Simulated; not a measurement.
Results of a calculation; reference values are marked as such.
Cu4+, configuration [Ne] 3s1 3p6 3d7 4f1 (not the ground configuration).

Code: a radial shooting solver on a logarithmic mesh with Libxc functionals. Model: scalar-relativistic Kohn-Sham, OLYP, spin-unpolarised, spherical densities, point nucleus.

Energy parts (Ry):
| part | energy |
|---|---|
| total | -3288.80314 |
| kinetic | 3338.14021 |
| electron-nucleus | -7763.18724 |
| Hartree | 1266.56699 |
| exchange-correlation | -130.32310 |

Orbitals (lengths in bohr, moments of r in powers of bohr; <r^-3> diverges for s and p1/2; r(90%) holds 90 % of the orbital's charge):
orbital  occ.  eigenvalue (Ry)  r(90%)   <r^-3>
1s          2        -657.4519  0.0931        -
2s          2        -85.05584   0.364        -
2p          6        -74.38134   0.337    706.8
3s          1        -14.82875    1.03        -
3p          6        -11.63174    1.08    98.08
3d          7         -6.44402    1.24    10.77
4s          0         -4.03695    2.63        -
4p          0         -3.26302    2.96    13.83
4d          0         -2.16849    3.80    1.266
4f          1         -1.38128    5.05  0.06406
5f          0         -0.84111    8.86  0.03298

The highest occupied level is 4f at -18.793 eV. The configuration is held as typed, so some empty levels lie below it. The density falls to 0.001 e/bohr^3 at r = 4.21 bohr.

Time and hardware: the run behind this needed 0.09 s of wall time on one thread (processor not recorded).
